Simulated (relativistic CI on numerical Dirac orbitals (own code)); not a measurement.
## Line list: Forbidden lines, Cn LXXXV

These numbers are calculated, not measured: Dirac-Coulomb-Breit CI, orbitals from a KLI potential per configuration, model QED, unscaled Slater integrals (own radial code, finite nucleus).

CI space (outside the closed core [Ne]): 3s2.3p6.3d10, 3s2.3p6.3d9.4s, 3s2.3p6.3d9.4p, 3s2.3p6.3d9.4d, 3s2.3p5.3d10.4s, 3s2.3p6.3d9.4f, 3s2.3p6.3d8.4s2, 3s2.3p6.3d8.4s.4p, 3s2.3p5.3d10.4p, 3s2.3p6.3d8.4s.4d, 3s2.3p6.3d9.5s, 3s2.3p6.3d8.4p2, 3s2.3p5.3d9.4s2, 3s2.3p5.3d10.4d, 3s2.3p6.3d9.5p, 3s2.3p5.3d10.4f, 3s2.3p6.3d8.4p.4d, 3s2.3p5.3d9.4s.4p, 3s2.3p6.3d9.5d, 3s.3p6.3d10.4s, 3s2.3p6.3d9.5f, 3s2.3p6.3d9.5g, 3s2.3p6.3d8.4d2, 3s2.3p5.3d9.4s.4d, 3s2.3p5.3d9.4p2, 3s2.3p4.3d10.4s2, 3s.3p6.3d10.4p, 3s2.3p6.3d9.6s, 3s.3p6.3d9.4s2, 3s2.3p5.3d10.5s, 3s2.3p6.3d9.6p, 3s2.3p5.3d9.4p.4d, 3s2.3p6.3d9.6d, 3s2.3p4.3d10.4s.4p, 3s2.3p5.3d10.5p, 3s.3p6.3d10.4d. Levels of other configurations are missing.

```tsv
λ vac (Å)	Lower	Upper	Type	A (s⁻¹)	gf	Branching (%)
1.4131	3s2.3p6.3d10 1S_0 [1]	3s2.3p6.3d9.5g 1D_2 [195]	E2	7.24e+12	1.08e-02	2.9
1.4914	3s2.3p6.3d10 1S_0 [1]	3s2.3p6.3d9.5g 1D_2 [139]	E2	9.47e+12	1.58e-02	3.8
1.7435	3s2.3p6.3d10 1S_0 [1]	3s2.3p5.3d10.4f 1D_2 [79]	E2	1.23e+13	2.79e-02	53.4
1.7610	3s2.3p6.3d10 1S_0 [1]	3s2.3p5.3d10.4f 3D_2 [74]	E2	5.46e+11	1.27e-03	4.6
2.0393	3s2.3p6.3d10 1S_0 [1]	3s2.3p6.3d9.4d 3D_2 [50]	E2	1.65e+11	5.13e-04	7.4
2.1977	3s2.3p6.3d9.4s 3D_3 [2]	3s2.3p6.3d8.4s.4d 3G_5 [338]	E2	4.35e+11	3.47e-03	16.7
2.1980	3s2.3p6.3d9.4s 3D_3 [2]	3s2.3p6.3d8.4s.4d 3P_2 [337]	E2	1.60e+11	5.79e-04	5.3
2.2109	3s2.3p6.3d10 1S_0 [1]	3s2.3p6.3d9.4d 1D_2 [25]	E2	6.34e+11	2.32e-03	23.2
2.3077	3s2.3p6.3d9.4p 3F°_3 [5]	3s2.3p5.3d9.4p2 3D°_1 [325]	E2	8.07e+11	1.93e-03	15.6
2.3172	3s2.3p6.3d9.4p 3P°_2 [4]	3s2.3p5.3d9.4p2 3D°_3 [323]	E2	3.04e+11	1.71e-03	5.5
2.3178	3s2.3p6.3d9.4p 3F°_3 [5]	3s2.3p5.3d9.4p2 3D°_3 [323]	E2	5.45e+11	3.07e-03	9.9
2.3268	3s2.3p6.3d9.4p 3F°_3 [5]	3s2.3p5.3d9.4p2 3P°_2 [321]	E2	6.22e+11	2.53e-03	13.1
2.3329	3s2.3p6.3d9.4p 3P°_2 [4]	3s2.3p5.3d9.4p2 3F°_4 [317]	E2	5.53e+11	4.06e-03	17.6
2.3335	3s2.3p6.3d9.4p 3F°_3 [5]	3s2.3p5.3d9.4p2 3F°_4 [317]	E2	2.38e+11	1.75e-03	7.6
2.3358	3s2.3p6.3d10 1S_0 [1]	3s2.3p5.3d10.4p 3D_2 [17]	E2	6.79e+11	2.78e-03	7.8
2.3381	3s2.3p6.3d9.4s 3D_3 [2]	3s2.3p5.3d9.4s.4p 3G_5 [247]	E2	6.24e+11	5.62e-03	33.8
2.7727	3s2.3p6.3d9.4p 3F°_3 [5]	3s2.3p6.3d8.4s.4p 3H°_5 [179]	E2	1.02e+11	1.29e-03	60.6
3.1077	3s2.3p6.3d9.4s 3D_3 [2]	3s2.3p6.3d8.4s2 3F_4 [94]	E2	1.33e+11	1.73e-03	64.8
3.1144	3s2.3p6.3d9.4p 3P°_2 [4]	3s2.3p6.3d8.4s.4p 3D°_3 [113]	E2	1.66e+11	1.69e-03	54.8
3.1163	3s2.3p6.3d9.4p 3F°_3 [5]	3s2.3p6.3d8.4s.4p 3F°_4 [112]	E2	1.50e+11	1.97e-03	56.3
```

Terms are leading LS components. Brackets give the number of a level in order of energy, since labels repeat. The list gives strong lines, with weight on those to low levels, among the lowest 400 of 2323 levels, so that lines to higher ones, which can be the strongest, are missing. Levels whose partners in the same complex of configurations lie outside the list can be far off, and so can their lines. Rates are taken at the computed energies, electric ones in the length gauge.

At this charge energies of transitions that change n are usually good to better than 1 %, and those within a shell (Δn = 0) to a few per cent.

LS names give the leading component of a level, which can be under half, so a name can repeat, a term be missing and a line seem to break the LS rules.

Timing: the run behind this took 4.4 s on one thread (processor not recorded).
